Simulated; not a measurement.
Results of a calculation; reference values are marked as such.
Q: Ionisation of the fermium ion Fm5+, [Rn] 5f9, to [Rn] 5f8 as the strength of local exchange is varied. Code: a radial shooting solver on a logarithmic mesh with Libxc functionals. Model: scalar-relativistic Kohn-Sham, Slater X-alpha exchange (alpha = 2/3 is LDA exchange), no correlation, spin-polarised, spherical densities, point nucleus; open shells are filled with parallel spins first (spin-orbit coupling, left out, can overturn this in heavy ions).

alpha  E(Fm5+) (hartree)  exchange (hartree)  IE (eV)  -e of the level emptied (eV)  <r> of it (bohr)
0.608        -34654.6155           -474.7606   73.219                   64.085 (5f)             1.008
0.635        -34675.9129           -496.1513   74.065                   64.902 (5f)             1.005
0.667        -34701.1715           -521.5371   75.075                   65.877 (5f)             1.001
0.798        -34804.7677           -625.8420   79.291                   69.957 (5f)            0.9843
0.933        -34911.8527           -733.9735   83.775                   74.307 (5f)            0.9681
?            -34780.2244           -601.1037   78.281                   68.979 (5f)            0.9881

Which alpha was used in the last row?

A: alpha = 0.767. NIST Atomic Spectra Database: 74 +/- 2 eV (theoretical). The Delta-SCF value meets it near alpha = 0.63. Open shells are spherical and high-spin; term and fine-structure splittings are not resolved. Spin-orbit splitting is averaged out at the scalar-relativistic level.

Cost: 12 timed runs behind this took 0.45 to 0.46 s of wall time each (median 0.46 s), on one thread (processor not recorded).
